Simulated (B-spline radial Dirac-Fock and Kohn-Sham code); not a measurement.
## Scattering functions of Mt⁷⁶⁺

System: the Mt⁷⁶⁺ ion in the configuration [Ar] 3d10 4s2 4p3 (predicted ground configuration).

Input file task.json (cfg lists n, l and occupation; rrms is the nuclear radius in fm):

```json
{"items": [{
  "Z": 109,
  "q": 76,
  "cfg": [[1, 0, 2], [2, 0, 2], [2, 1, 6], [3, 0, 2], [3, 1, 6], [3, 2, 10], [4, 0, 2], [4, 1, 3]],
  "A": 277,
  "rrms": 6.0196,
  "do": ["scatter"],
  "s": [0.0, 0.05, 0.1, 0.15, 0.2, 0.25, 0.3, 0.35, 0.4, 0.45, 0.5, 0.6, 0.7, 0.8, 0.9, 1.0, 1.1, 1.2, 1.4, 1.6, 1.8, 2.0, 2.5, 3.0, 3.5, 4.0, 5.0, 6.0],
  "pz": [0, 0.1, 0.2, 0.3, 0.4, 0.5, 0.6, 0.8, 1.0, 1.2, 1.4, 1.6, 1.8, 2.0, 2.5, 3.0, 4.0, 5.0, 7.0, 10.0, 15.0, 20.0, 30.0, 40.0, 60.0, 100.0],
  "hv_scatter": [1000, 2000, 5000, 10000, 30000, 100000, 200000, 500000]
}]}
```

Command: `python xray_run.py task.json out`

The computed values come from a radial atomic solver: Dirac-Fock orbitals of the configuration average with a finite nucleus. f₀ is the Fourier transform of the spherical electron density, S the Waller-Hartree incoherent function, and s = sin θ/λ.

```csv
s (Å⁻¹),f₀,S
0,33.000,0.000
0.05,32.989,0.011
0.1,32.957,0.045
0.15,32.904,0.101
0.2,32.830,0.178
0.25,32.736,0.277
0.3,32.620,0.396
0.35,32.485,0.536
0.4,32.331,0.694
0.45,32.157,0.870
0.5,31.966,1.063
0.6,31.530,1.494
0.7,31.029,1.978
0.8,30.471,2.506
0.9,29.861,3.066
1,29.207,3.649
1.1,28.517,4.248
1.2,27.798,4.854
1.4,26.302,6.065
1.6,24.771,7.246
1.8,23.252,8.377
2,21.779,9.451
2.5,18.430,11.877
3,15.635,13.971
3.5,13.336,15.791
4,11.434,17.401
5,8.571,20.175
6,6.754,22.489
```

f₀ starts at the number of electrons, 33, and has fallen to half at s ≈ 2.85 Å⁻¹. The sum of ⟨r²⟩ over the electrons is 0.5785 bohr².
